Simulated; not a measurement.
A set of 12 reactions (hydrolysis), with CCSD(T)/CBS values in kJ/mol:

```csv
reaction,ΔE
`C[SiH2][BH][GeH3]` + H₂O → `C[SiH2]BO` + GeH₄,-135.5
`CCC(C)(C)C(C)=O` + H₂O → `CCC(C)(C)O` + `CC=O`,57.2
`C=C[Si](N)(N)N` + H₂O → `N[Si](N)(N)O` + `C=C`,-110.0
`C#[C][Zr]([F])([F])[Cl]` + H₂O → `C#[C][Zr]([OH])([F])[Cl]` + H–F,36.0
`[F][Ga]([F])[CH2][SeH]` + H₂O → `[OH][Ga]([F])[F]` + `C[SeH]`,-37.4
`S[SiH2][GeH2][I]` + H₂O → `[OH][GeH2][I]` + `[SiH3]S`,4.9
`[CH3][Nb]([NH2])([F])=[S]` + H₂O → `[NH2][Nb]([OH])([F])=[S]` + CH₄,-142.9
`[F][Sn][N]([SiH3])[SiH3]` + H₂O → `[OH][Sn][N]([SiH3])[SiH3]` + H–F,44.3
`C[SiH2][BH][GeH3]` + H₂O → `O[SiH2][BH][GeH3]` + CH₄,-88.6
`BB[CH2][InH2]` + H₂O → `BBO` + `[CH3][InH2]`,-65.0
`N[SiH2][SiH2]S` + H₂O → `O[SiH2]S` + `N[SiH3]`,-99.3
`C[O][In]([OH])[F]` + H₂O → `C[O][In]([OH])[OH]` + H–F,24.7
```

Gas-phase electronic energies from the program, PBE0-D4/def2-TZVP geometries. CCSD(T)/CBS is the MP2 limit (def2-TZVPP, def2-QZVPP) plus CCSD(T) − MP2 in def2-TZVPP, frozen cores. This one scheme is used for every species. Functionals use def2-TZVPP. B3LYP here is the variant with VWN-RPA as its local correlation; programs differ in this. def2 core potentials past Kr. For Ga, Ge, I, In, Nb, Se, Sn, Zr outer-core shells are correlated without core-valence functions, which leaves a few kJ/mol of doubt a bond. Scalar relativity is left out up to krypton. One conformer a species, not always the lowest.

Problem. Give the mean, mean absolute and largest difference (level minus CCSD(T)/CBS, kJ/mol) for: r2SCAN-D4, ωB97M-V, PBE, r2SCAN, PBE0, B3LYP, HF/def2-TZVPP, MP2/def2-TZVPP, SCS-MP2/def2-TZVPP, CCSD/def2-TZVPP, CCSD(T)/def2-TZVPP, SCS-MP2/def2-QZVPP, HF/CBS(def2), CCSD/CBS(def2). (An estimate is asked.)

Solution. The calculation gave: 
| level | mean | mean absolute | largest |
| --- | --- | --- | --- |
| r2SCAN-D4 | -3.7 | 7.3 | -15.9 |
| ωB97M-V | -5.0 | 7.6 | -14.4 |
| PBE | -1.3 | 7.5 | -19.8 |
| r2SCAN | -4.8 | 8.7 | -16.6 |
| PBE0 | -2.4 | 6.3 | -15.4 |
| B3LYP | -11.5 | 15.7 | -32.0 |
| HF/def2-TZVPP | -20.4 | 25.5 | -61.0 |
| MP2/def2-TZVPP | -4.8 | 6.0 | -10.1 |
| SCS-MP2/def2-TZVPP | -8.7 | 8.7 | -18.7 |
| CCSD/def2-TZVPP | -6.5 | 6.5 | -18.4 |
| CCSD(T)/def2-TZVPP | -4.6 | 4.6 | -10.5 |
| SCS-MP2/def2-QZVPP | -6.3 | 6.5 | -14.2 |
| HF/CBS(def2) | -20.2 | 26.4 | -60.3 |
| CCSD/CBS(def2) | -1.9 | 2.6 | -7.9 |

The largest T1 diagnostic in the set is 0.023, for `[NH2][Nb]([OH])([F])=[S]` (customary mark 0.02).

CCSD(T)/CBS is a level of theory with its own doubt, and the functionals carry their triple-zeta basis error, so these figures describe this set and don't rank the functionals.

Wall times of runs on species here (2 to 22 atoms): PBE0-D4/def2-TZVPP single point (33 runs), 0.15 to 8.5 s each on 2 to 4 threads, plus one NVIDIA H100 GPU for 2 of the runs; B97M-V/def2-TZVPP single point (31 runs), 0.45 to 17 s each on 2 to 4 threads, plus one NVIDIA H100 GPU for one of the runs; MP2/def2-QZVPP single point (26 runs), 4.1 to 64 s each on 2 to 4 threads, plus one NVIDIA H100 GPU for 3 of the runs; PBE0-D4/def2-TZVP vibrational analysis (30 runs), 0.8 s to 5.9 min each on 2 to 4 threads. They ran on various AMD EPYC, Arm Neoverse and Intel Xeon processors (where recorded). Some hosts and some GPUs were shared, and the program was a development build.
